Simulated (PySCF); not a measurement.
Work out the structure from these simulated measurements.

Formula: C2H9GeNOSi.

| Property | Result |
| --- | --- |
| 13C NMR | chemical shifts (computed TMS as zero) by class: 182.1 (1 C), 46.6 (1 C) ppm [GIAO HF/pcSseg-1] |
| XPS | Si2p3/2 107.1, C1s 291.0, C1s 291.5, N1s 404.7, O1s 537.4, Si1s 1847.0 eV [ΔSCF SCAN, pcX-2 on the ionised atom, pcseg-1 elsewhere, spin-free X2C, 2p3/2 from a spin–orbit splitting computed afterwards within the 2p shell] |
| Valence photoelectron | vertical ionisation energy: 8.90 eV [ΔSCF wB97X-D/def2-SVPD] |
| Rotational structure | rotational constants A, B, C: 5.841, 0.637, 0.598 GHz [PBE0-D3(BJ)/def2-SVP] |
| NMR, other nuclei | isotropic shieldings of nuclei other than C and H, by class: -222 (1 N), 367 (1 O), 439 (1 Si), 1593 (1 Ge) ppm [GIAO HF/pcSseg-1] |
| UV, first state | lowest singlet excitation: 4.10 eV (303 nm, f = 0.000) [TDDFT wB97X-D/def2-SVPD] |
| UV, strongest line | among the 10 lowest singlet transitions: S4 at 7.13 eV (174 nm, f = 0.178) [TDDFT wB97X-D/def2-SVPD] |

Electronic properties: PySCF, gas phase, density fitting. Levels stand in brackets. Isolated species at its PBE0-D3(BJ)/def2-SVP geometry (one conformer only). Relativistic effects, spin–orbit coupling among them, are left out (core-ionisation runs apart) although an element past zinc is present. NMR classes are plain means over equivalent atoms (diastereotopic ones count apart unless rotation or inversion swaps them), as if these changed places fast.

Q: Propose a structure and show how it fits.

A: Numbering: `[CH3:1]/[N:2]=[CH:3]\[SiH2:4][O:5][GeH3:6]`. 2 carbons fall into 2 classes; from least to most shielded: C=N carbon [C3] (182.1 ppm), N-methyl carbon [C1] (46.6 ppm). The other shieldings belong to: -222 ppm, C=N nitrogen [N2]; 367 ppm, oxygen bonded to Ge and Si [O5]; 439 ppm, oxygen-bound silicon [Si4]; 1593 ppm, germanium bonded to O and 3 H [Ge6]. The core levels belong to: Si2p3/2 107.1 eV, oxygen-bound silicon [Si4]; C1s 291.0 eV, C=N carbon [C3]; C1s 291.5 eV, N-methyl carbon [C1]; N1s 404.7 eV, C=N nitrogen [N2]; O1s 537.4 eV, oxygen bonded to Ge and Si [O5]; Si1s 1847.0 eV, oxygen-bound silicon [Si4]. No core level of Ge was computed. The hole state at 291.0 eV has ⟨S²⟩ = 0.83 against 0.75, so that value is less sure. The first electron is taken from the HOMO, whose largest Löwdin shares are 0.48 on the C=N nitrogen, 0.16 on the C=N carbon, 0.10 on the oxygen-bound silicon and 0.08 on the N-methyl carbon. The optimised geometry has point group C1 and is an asymmetric top. Structure: `C/N=C\[SiH2][O][GeH3]`. Computed isomers that give other values at the same levels: `CC(=O)[N]([SiH3])[GeH3]` (core binding energies: Si2p3/2 107.4, C1s 291.1, C1s 293.6, N1s 404.5, O1s 536.9, Si1s 1847.2 eV); `CC(=O)[SiH2][NH][GeH3]` (rotational constant A: 4.318 GHz; this holds for the one conformer computed). The assignments are read from this structure; whether some other isomer fits the data as well wasn't checked.

Shape of the structure used: `[CH3:1]/[N:2]=[CH:3]\[SiH2:4][O:5][GeH3:6]`: N2–C3–Si4–O5 -178°, C3–Si4–O5–Ge6 70°.

Run times: 6 timed runs behind this (inputs of 15 atoms) took 7.8 s to 2.8 min of wall time each (median 71 s), on one thread of AMD EPYC 9R45 (where recorded). Among them: HF/pcSseg-1 NMR shielding, 7.8 s; TDDFT wB97X-D/def2-SVPD, 58 s; PBE0-D3(BJ)/def2-SVP geometry optimisation (2 runs), 92 s to 2.8 min each. The times give a sense of scale, and aren't a controlled comparison. Some hosts were shared with other jobs.
